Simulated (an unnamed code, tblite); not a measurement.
Cost and result up the ladder for ZrCp2MeH (C11H14Zr) (26 atoms). The state is a singlet with charge 0. Geometry: r2SCAN-D4/def2-SVP.

Cartesian coordinates in Å:
```
Zr 0.123 0.298 -0.085
C 2.310 -0.645 -0.942
C 1.436 -0.583 -2.062
C 0.366 -1.486 -1.824
C 0.589 -2.116 -0.564
C 1.797 -1.599 -0.025
H 3.214 -0.049 -0.804
H 1.563 0.044 -2.943
H -0.472 -1.676 -2.496
H -0.040 -2.883 -0.109
H 2.240 -1.869 0.934
C -1.725 1.662 0.981
C -1.646 0.455 1.722
C -2.004 -0.613 0.857
C -2.330 -0.055 -0.416
C -2.165 1.352 -0.336
H -1.476 2.658 1.352
H -1.339 0.360 2.764
H -2.060 -1.667 1.130
H -2.662 -0.613 -1.292
H -2.339 2.068 -1.138
C 1.412 1.112 1.551
H 0.985 1.525 2.477
H 1.588 1.992 0.869
H 2.404 0.690 1.770
H 0.231 1.636 -1.371
```

The unnamed code on 4 threads of Arm Neoverse V2 on a shared host; xTB runs through tblite. Times are rough, summed over both states, and most runs start from the orbitals of an earlier one. PBE0-D4/def2-SVP serves as the yardstick here, not as an exact answer. The other state is a triplet.

In the def2 sets Zr takes a core potential; there is no spin–orbit coupling. The xTB rows come from tblite. HOMO above LUMO, or a gap near zero within one spin, warns that the state may not be the lowest or that an electron is smeared out.

xTB has no spin-polarisation term.

| level | functions | vertical triplet (eV) | difference from PBE0-D4/def2-SVP (eV) | remarks |
| --- | --- | --- | --- | --- |
| GFN2-xTB | 67 | 2.55 | -1.28 | – |
| GFN1-xTB | 81 | 2.28 | -1.55 | – |
| PBE0-D4/def2-SVP | 255 | 3.83 | 0.00 | – |
| PBE-D4/def2-SVP | 255 | 3.59 | -0.24 | gap within one spin near zero (triplet) |

**Question.** Estimate how long each takes.

**Answer.** PBE-D4/def2-SVP 24 s; PBE0-D4/def2-SVP 52 s. On shared hardware such times vary by a factor of up to 3.

Wall-clock times with 26 atoms in the input: PBE-D4/def2-SVP single point in the unnamed code (2 runs), 6.5 to 17 s each on 4 threads; PBE0-D4/def2-SVP single point in the unnamed code (2 runs), 11 to 41 s each on 4 threads. They ran on Arm Neoverse V2. Each time covers all that its run computed. The machines were shared, and the unnamed code was a development build.
